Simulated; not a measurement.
An input meant for Ce(OMe)3 (C₃H₉CeO₃) (charge 0, doublet; atoms displaced at random, 0.15 Å in each coordinate).

```yaml
crystal:
  periodic: [false, false, false]
  atoms:
    - {symbol: Ce, position_ang: [0.695615, -1.007622, -2.433909]}
    - {symbol: O, position_ang: [4.254683, -0.119664, 0.531337]}
    - {symbol: C, position_ang: [5.467762, 0.830634, 1.518797]}
    - {symbol: H, position_ang: [6.676783, 2.382963, 1.139247]}
    - {symbol: H, position_ang: [7.176153, -0.935154, 2.760318]}
    - {symbol: H, position_ang: [4.254800, 1.831001, 3.560917]}
    - {symbol: O, position_ang: [-0.901900, 2.176910, -3.289539]}
    - {symbol: C, position_ang: [-2.628869, 3.736451, -3.508488]}
    - {symbol: H, position_ang: [-2.810459, 4.308897, -5.343391]}
    - {symbol: H, position_ang: [-1.932511, 5.454969, -2.508187]}
    - {symbol: H, position_ang: [-4.719468, 3.616097, -2.680502]}
    - {symbol: O, position_ang: [-2.104236, -3.342931, -0.357381]}
    - {symbol: C, position_ang: [-2.502788, -4.968920, 1.251851]}
    - {symbol: H, position_ang: [-2.147338, -6.264876, 3.107886]}
    - {symbol: H, position_ang: [-4.920095, -6.188639, 0.991594]}
    - {symbol: H, position_ang: [-3.866477, -3.500520, 3.610621]}
basis:
  gaussian: {orbitals: def2-TZVP}
magnetization: {spin_polarized: true, initial_magnetization: 1}
hamiltonian: {xc: {name: B3LYP}, dispersion: d3bjatm}
scf: {omitted_lower_state_checks: [starts]}
```

```sh
$ dft run in.yaml --threads 4 --pin off --events-out ev --progress --plain --max-ram 6963MiB
```

Shortened log:

```
Functional definition: B3LYP
2261 factors; their error is unknown
mean field evaluation 1: about -22188.0392 eV, gradient 1.2e2 eV
mean field evaluation 2: about -16175.6669 eV, gradient 1.3e3 eV
mean field evaluation 4: about -17737.4214 eV, gradient 1.1e3 eV
mean field evaluation 8: about -22269.1818 eV, gradient 1.3e1 eV
mean field evaluation 16: about -22280.3142 eV, gradient 2.8e-1 eV
mean field evaluation 32: about -22280.4069 eV, gradient 2.0e-2 eV
mean field -22280.40713691 eV, -818.7898600789 hartree, gradient 5.6e-6 eV, S^2 7.536772; 0 other end points of the search recorded, 0 dependent functions left out
reference -22280.40778784 eV, -818.7898840003 hartree; 41, 40 occupied and 292, 293 virtual orbitals, 2261 factors
Total energy: -22280.73400403 eV, -818.8018722241 hartree
Checks for a lower state left out: starts
```

Question: What is wrong with this run?

Answer: The coordinates are in bohr but typed as ångström. The calculation finished and met its thresholds. The result belongs to that input, not to the species as meant. The charge 0 doublet is spin-contaminated (final ⟨S²⟩ up to 7.54, 0.75 for a pure state).
